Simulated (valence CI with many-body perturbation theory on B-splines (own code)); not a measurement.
# Bh94+: key properties

Calculated by configuration interaction combined with many-body perturbation theory (CI+MBPT): three valence electrons over a frozen Dirac-Fock core [Ne], radial functions for each j: 11 s, 11 p, 9 d, 7 f, 5 g, 2 h, 1 i, with the one-electron correlation potential Σ1, the two-electron term Σ2, the three-electron term Σ3, Breit, model QED; selected CI, second order for the rest (own B-spline code, finite nucleus).

The last digits are not significant, and no measured levels were compared; by estimate large intervals hold to a few tenths of a per cent, small ones and those within an open d or f shell to about a per cent.

Levels are named by their leading jj configuration (3d3/2^4 stands for four electrons in 3d with j = 3/2), which in mixed levels can hold well under half, so a name can repeat and another be missing.

Rates and lifetimes use the calculated energies. Strong lines usually hold to 10 to 20 %, long lifetimes can be off by a factor of two.

Task: What is the ground level?

Result: (3s^2 3p1/2) J=1/2, composition 100 % 3s2 3p 2P°, g = 0.619.

Task: Where does the other parity begin?

Result: At (3s 3p1/2^2) J=1/2, 2521.8 × 10³ cm⁻¹.

Task: What is the ionisation energy?

Result: 17265 eV; NIST lists 17300 ± 400 eV (theoretical).

Task: Among levels below 51285 × 10³ cm⁻¹, which E1 lines absorb most strongly from the ground level?

Result: to (3s^2 3d3/2) J=3/2 at 0.4545 nm, f = 1.04; to (3s 3p1/2 3p3/2) J=1/2 at 0.4631 nm, f = 0.367; to (3s 3p1/2 3p3/2) J=3/2 at 0.4679 nm, f = 0.0748.

Task: What are the static dipole polarisabilities of the lowest levels?

Result: (3s^2 3p1/2) J=1/2 0.000351 bohr³, of which the core gives 7.76e-06.

Task: How well does LS coupling describe the low levels?

Result: Among the lowest 20 levels the leading LS term, summed over configurations, holds 60 % on average. For single configurations the figures are 56 % in LS and 92 % in jj coupling. Terms mix most in the J = 5/2 level at 30491 × 10³ cm⁻¹, where the leading one holds 37 %.

The run behind this needed 71 s of wall time on one thread of AMD EPYC 9R45 (Zen 5). The host was shared, so the time is rough.
